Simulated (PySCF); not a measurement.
Work out the structure from these simulated measurements.

Formula: C8H8O2.

| Property | Result |
| --- | --- |
| 13C NMR | chemical shifts (computed TMS as zero) by class: 142.2 (1 C), 133.9 (1 C), 133.5 (1 C), 131.2 (1 C), 87.5 (1 C), 78.2 (1 C), 22.8 (1 C), 4.5 (1 C) ppm [GIAO PBE0/pcSseg-1] |
| NMR, other nuclei | isotropic shieldings of nuclei other than C and H, by class: 222 (1 O), 230 (1 O) ppm [GIAO PBE0/pcSseg-1] |
| Rotational structure | rotational constants A, B, C: 3.550, 0.667, 0.566 GHz [GFN2-xTB] |
| 1H NMR | chemical shifts (computed TMS as zero) by class: 5.86 (1 H), 5.54 (1 H), 5.53 (1 H), 2.75 (2 H), 1.98 (3 H) ppm [GIAO PBE0/pcSseg-1] |
| Dipole | 0.71 D [PBE0/pcSseg-1] |

Electronic properties: PySCF, gas phase, density fitting. Levels stand in brackets. Isolated species at its GFN2-xTB geometry (one conformer only). NMR classes are plain means over equivalent atoms (diastereotopic ones count apart unless rotation or inversion swaps them), as if these changed places fast.

Question: What is the compound? Reason from the data.

Answer: Numbering: `[CH3:1][C:2]#[C:3][CH2:4][C:5]1=[CH:6][O:7][CH:8]=[CH:9][O:10]1`. Its formula, C8H8O2, gives 5 degrees of unsaturation: 1 ring and 4 π bonds in the structure found. 8 carbons fall into 8 classes; from least to most shielded: vinylic carbon bearing oxygen [C5] (142.2 ppm), vinylic carbon bearing oxygen [C8] (133.9 ppm), vinylic carbon bearing oxygen [C9] (133.5 ppm), vinylic carbon bearing oxygen [C6] (131.2 ppm), alkyne carbon [C2] (87.5 ppm), alkyne carbon [C3] (78.2 ppm), allylic carbon [C4] (22.8 ppm), propargylic carbon [C1] (4.5 ppm). Hydrogen classes from least to most shielded: 1 H on a vinylic carbon bearing oxygen, C6 (5.86 ppm), 1 H on a vinylic carbon bearing oxygen, C9 (5.54 ppm), 1 H on a vinylic carbon bearing oxygen, C8 (5.53 ppm), 2 H on an allylic carbon, C4 (2.75 ppm), 3 H on a propargylic carbon, C1 (1.98 ppm). The other shieldings belong to: 222 ppm, cyclic ether oxygen [O10]; 230 ppm, cyclic ether oxygen [O7]. By its constants the optimised geometry is an asymmetric top. Structure: `CC#CCC1=COC=CO1`. Computed isomers that give other values at the same levels: `COC(=O)c1ccccc1` (13C chemical shifts (computed TMS as zero) by class: 173.2 (1 C), 138.9 (1 C), 136.8 (2 C), 134.8 (1 C), 133.5 (2 C), 54.0 (1 C) ppm); `COc1ccc(C=O)cc1` (13C chemical shifts (computed TMS as zero) by class: 193.6 (1 C), 171.4 (1 C), 138.6 (2 C), 133.9 (1 C), 118.2 (2 C), 56.3 (1 C) ppm); `CC#CC#CC(=O)OCC` (13C chemical shifts (computed TMS as zero) by class: 159.8 (1 C), 90.2 (1 C), 79.5 (1 C), 71.7 (1 C), 70.6 (1 C), 63.2 (1 C), 16.5 (1 C), 5.6 (1 C) ppm). The assignments are read from this structure; whether some other isomer fits the data as well wasn't checked.

The values belong to the conformer `[CH3:1][C:2]#[C:3][CH2:4][C:5]1=[CH:6][O:7][CH:8]=[CH:9][O:10]1`: C3–C4–C5–C6 1°.

Time and hardware: 4 timed runs behind this (PBE0/pcSseg-1 NMR shielding; inputs of 18 atoms) needed 30 s to 2.5 min of wall time each, on one thread of Intel Xeon at 2.5 GHz (where recorded). Some hosts were shared with other jobs, which can slow a run.
